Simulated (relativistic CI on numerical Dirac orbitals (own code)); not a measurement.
**Cm I: sensitivity of the levels to the model**

Base calculation: Dirac-Coulomb-Breit CI, KLI orbitals optimised for each configuration, QED by a radiative potential, valence Slater integrals scaled by 0.85, P86 correlation energy added to each configuration.

Configurations in the expansion (outside the closed core [Rn] 7s2): 5f7 6d, 5f8. The list is cut by size and lacks configurations that can hold low levels.

Variants: (1) no correlation estimate; (2) Slater integrals left unscaled; (3) QED terms removed; (4) one mean potential for all configurations. Shifts of the energy above 5f7 6d 9D°_2, in cm⁻¹, for the lowest level and the first level of each name with at least 55 % of one term (blank where a level changes its place among those of its configuration and J or its character, or is not in the variant):

| Level | Base | Δ(1) | Δ(2) | Δ(3) | Δ(4) |
| --- | --- | --- | --- | --- | --- |
| 5f7 6d 9D°_2 | 0.0 | 0.0 | 0.0 | 0.0 | 0.0 |
| 5f7 6d 9D°_3 | 249.6 | 0.0 | +87.1 | +0.9 | +15.5 |
| 5f7 6d 9D°_4 | 691.1 | 0.0 | +189.1 | +1.2 | +80.6 |
| 5f7 6d 9D°_5 | 1497.5 | 0.0 | +282.7 | -0.6 | +299.5 |
| 5f7 6d 9D°_6 | 2972.9 | 0.0 | +331.6 | -7.2 | +955.5 |
| 5f7 6d 7D°_4 | 10113.7 | 0.0 | +2021.6 | +4.2 | +113.3 |
| 5f7 6d 7D°_3 | 10512.9 | 0.0 | +1931.6 | -0.3 | +294.6 |
| 5f7 6d 7D°_2 | 10782.6 | 0.0 | +1928.3 | -1.5 | +370.6 |
| 5f7 6d 7D°_5 | 10796.8 | 0.0 | +1868.1 | -2.0 | +135.4 |
| 5f7 6d 7D°_1 | 11205.6 | 0.0 | +1850.9 | -5.5 | +512.5 |
| 5f8 7F_6 | 12756.9 | +2424.2 | +4720.3 | +211.8 | -10580.4 |
| 5f8 7F_4 | 16561.7 | +2424.2 | +5171.9 | +209.5 | -10552.3 |
| 5f8 7F_5 | 16626.0 | +2424.2 | +4536.2 | +191.6 | -11067.9 |
| 5f8 7F_3 | 18861.1 | +2424.2 | +4779.9 | +189.1 | -11055.0 |
| 5f8 7F_2 | 19414.5 | +2424.2 | +4974.5 | +193.2 | -10938.7 |
| 5f8 7F_1 | 20482.3 | +2424.2 | +4771.7 | +182.6 | -11186.1 |
| 5f8 7F_0 | 20718.8 | +2424.2 | +4818.0 | +183.4 | -11165.1 |
| 5f7 6d 7F°_1 | 21973.0 | 0.0 | +4196.4 | +6.1 | -776.8 |
| 5f7 6d 7F°_0 | 22505.3 | 0.0 | +4100.9 | +1.7 | -654.4 |
| 5f7 6d 7H°_7 | 27424.5 | 0.0 | +4719.7 | -4.3 | -603.9 |

Correlation outside the listed configurations is missing or only estimated: errors of thousands of cm⁻¹ between configurations and terms are usual at this charge. Rates and lifetimes follow the computed energies and can be off by large factors. The fine structure of a lone outer electron comes out too small, for d and f at times inverted, and misplaced configurations move strength between like terms.

LS names give the leading component of a level, which can be under half, so a name can repeat, a term be missing and a line seem to break the LS rules.

Timing: 5 timed runs behind this took 7 to 7.6 s of wall time each (median 7.4 s), on one thread (processor not recorded).
